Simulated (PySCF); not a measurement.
**`FC(F)=C(F)c1cc2occc2s1`: 4 charge schemes on one density**

Species: C8H3F3OS.
SMILES with atom numbers: `[F:1][C:2]([F:3])=[C:4]([F:5])[c:6]1[cH:7][c:8]2[o:9][cH:10][cH:11][c:12]2[s:13]1` (hydrogens: H14 on C7; H15 on C10; H16 on C11)

Density: PBE0/pcSseg-1 (PySCF); schemes: Mulliken, IAO, Hirshfeld and ESP-fitted. Geometry: GFN2-xTB, one conformer, isolated molecule.

**Question.** For which atoms does the sign change between the 4 schemes (beyond +0.03 e in one, beyond −0.03 e in another)?

**Answer.** C7 and C12. Atomic charges aren't observables, and each scheme defines them in its own way.

**Question.** Which atoms carry the lowest charge in the Mulliken, IAO, Hirshfeld and ESP-fitted schemes?

**Answer.** The schemes don't all agree: Mulliken C6 (-0.472); IAO F5 (-0.258); Hirshfeld C11 (-0.088); ESP-fitted C11 (-0.508).

**Question.** At which atom do the 4 schemes differ most?

**Answer.** At C12: from -0.366 (Mulliken) to +0.231 e (ESP-fitted), 0.597 e apart.

**Question.** What partial charge does each atom carry?

**Answer.** In e:

```json
{"atom": "F1", "environment": "vinyl fluorine", "Mulliken": "-0.235", "IAO": "-0.234", "Hirshfeld": "-0.053", "ESP-fitted": "-0.094"}
{"atom": "C2", "environment": "=CF2 carbon", "Mulliken": "+0.564", "IAO": "+0.497", "Hirshfeld": "+0.142", "ESP-fitted": "+0.270"}
{"atom": "F3", "environment": "vinyl fluorine", "Mulliken": "-0.234", "IAO": "-0.226", "Hirshfeld": "-0.063", "ESP-fitted": "-0.130"}
{"atom": "C4", "environment": "vinylic C–F carbon", "Mulliken": "+0.261", "IAO": "+0.197", "Hirshfeld": "+0.032", "ESP-fitted": "+0.247"}
{"atom": "F5", "environment": "vinyl fluorine", "Mulliken": "-0.266", "IAO": "-0.258", "Hirshfeld": "-0.068", "ESP-fitted": "-0.166"}
{"atom": "C6", "environment": "substituted aromatic carbon", "Mulliken": "-0.472", "IAO": "-0.170", "Hirshfeld": "-0.052", "ESP-fitted": "-0.360"}
{"atom": "C7", "environment": "aromatic CH carbon", "Mulliken": "+0.074", "IAO": "-0.198", "Hirshfeld": "-0.077", "ESP-fitted": "-0.104"}
{"atom": "C8", "environment": "ring-fusion aromatic carbon", "Mulliken": "+0.297", "IAO": "+0.154", "Hirshfeld": "+0.042", "ESP-fitted": "+0.117"}
{"atom": "O9", "environment": "furan-type oxygen", "Mulliken": "-0.386", "IAO": "-0.229", "Hirshfeld": "-0.062", "ESP-fitted": "-0.172"}
{"atom": "C10", "environment": "aromatic CH next to a ring oxygen", "Mulliken": "+0.163", "IAO": "+0.018", "Hirshfeld": "+0.018", "ESP-fitted": "+0.007"}
{"atom": "C11", "environment": "aromatic CH carbon", "Mulliken": "-0.100", "IAO": "-0.223", "Hirshfeld": "-0.088", "ESP-fitted": "-0.508"}
{"atom": "C12", "environment": "ring-fusion aromatic carbon", "Mulliken": "-0.366", "IAO": "-0.204", "Hirshfeld": "-0.062", "ESP-fitted": "+0.231"}
{"atom": "S13", "environment": "thiophene-type sulfur", "Mulliken": "+0.406", "IAO": "+0.333", "Hirshfeld": "+0.097", "ESP-fitted": "+0.009"}
{"atom": "H14", "environment": "aromatic hydrogen", "Mulliken": "+0.107", "IAO": "+0.186", "Hirshfeld": "+0.062", "ESP-fitted": "+0.199"}
{"atom": "H15", "environment": "aromatic hydrogen", "Mulliken": "+0.099", "IAO": "+0.179", "Hirshfeld": "+0.069", "ESP-fitted": "+0.180"}
{"atom": "H16", "environment": "aromatic hydrogen", "Mulliken": "+0.089", "IAO": "+0.177", "Hirshfeld": "+0.064", "ESP-fitted": "+0.276"}
```

Mean size of the charges over all atoms: Mulliken 0.257 e, IAO 0.218 e, ESP-fitted 0.192 e, Hirshfeld 0.066 e. Each set sums to the total charge, 0, to within 0.001 e. The ESP scheme fits charges at the nuclei, held to the total charge, to the electrostatic potential on points at 1.4 to 2.0 times the van der Waals radii. The IAO scheme projects the occupied orbitals on a minimal set of polarised atomic orbitals and counts the electrons in each atom's part of it.

**Question.** How closely do the schemes follow one another over all atoms?

**Answer.** Correlation coefficient and root-mean-square difference: IAO with Hirshfeld 0.98, 0.168 e; Mulliken with IAO 0.89, 0.138 e; Mulliken with Hirshfeld 0.84, 0.239 e; Hirshfeld with ESP-fitted 0.72, 0.183 e; IAO with ESP-fitted 0.70, 0.181 e; Mulliken with ESP-fitted 0.57, 0.250 e.

**Question.** How many electrons does the Hirshfeld scheme count on F3?

**Answer.** Z − q = 9 − (-0.063) = 9.063.

**Question.** Sum the charges by element, for elements with more than one atom.

**Answer.** 
```tsv
element	atoms	Mulliken	IAO	Hirshfeld	ESP-fitted
F	3	-0.734	-0.719	-0.185	-0.391
C	8	+0.420	+0.072	-0.045	-0.101
H	3	+0.294	+0.543	+0.195	+0.654
```

Conformer computed: `[F:1][C:2]([F:3])=[C:4]([F:5])[c:6]1[cH:7][c:8]2[o:9][cH:10][cH:11][c:12]2[s:13]1`: C2–C4–C6–C7 180°.

Timing: the PBE0/pcSseg-1 NMR shielding run behind this (16 atoms in its input) took 62 s of wall time on one thread (processor not recorded).
